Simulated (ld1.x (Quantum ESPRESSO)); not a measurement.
# Rn: TM semilocal pseudisation with LDA (PZ), scalar-relativistic reference atom.

- Element: radon
- Generator: ld1.x (Quantum ESPRESSO) 7.5
- Type: norm-conserving Troullier–Martins (semilocal form)
- Functional: LDA (PZ)
- Relativity: scalar-relativistic
- Frozen core: [Xe] 4f14 5d10
- Valence charge: 8
- Reference configuration: 6s2 6p5.5 (charge +0.5)
- Partial waves: 6s (bound): rc 1.55 bohr; 6p (bound): rc 2.20 bohr
- Local potential: the p channel
- Core correction: Bessel-smoothed model core inside 1.30 bohr

All-electron outer shells of the reference configuration (LDA (PZ), scalar-relativistic, ld1.x):

```tsv
shell	level (eV)	outermost node (bohr)	outermost maximum (bohr)
5d	-50.93	0.48	0.94
6s	-26.51	0.90	1.64
6p	-11.91	1.04	2.03
```

Question: Does the generator finish with these settings?

Answer: Yes, a potential is produced and its reference levels are reproduced.

Question: Estimate the cutoffs (Ry, on a coarse ladder) from which the occupation-weighted sum of valence levels, in a spherical-Bessel basis at the reference potential, stays within 10 and 1 mRy of its value at 400 Ry.

Answer: 40 Ry and 80 Ry.

Question: Which valence shell sets the plane-wave cutoff?

Answer: 6s: its level needs 70 Ry to come within 1 mRy, against 30 Ry for 6p.

Question: Tests: 6s2 6p6; 6s2 6p5; 6s2 6p4; 6s1 6p6; 6s2 6p3; 6s2 6p2. Which has the largest error in its energy relative to the reference configuration, and how large is it?

Answer: 6s2 6p2, with -163 meV (all-electron minus pseudo) on +97.57 eV.

Timing: the calculation behind this took 1.8 s on one thread (processor not recorded).
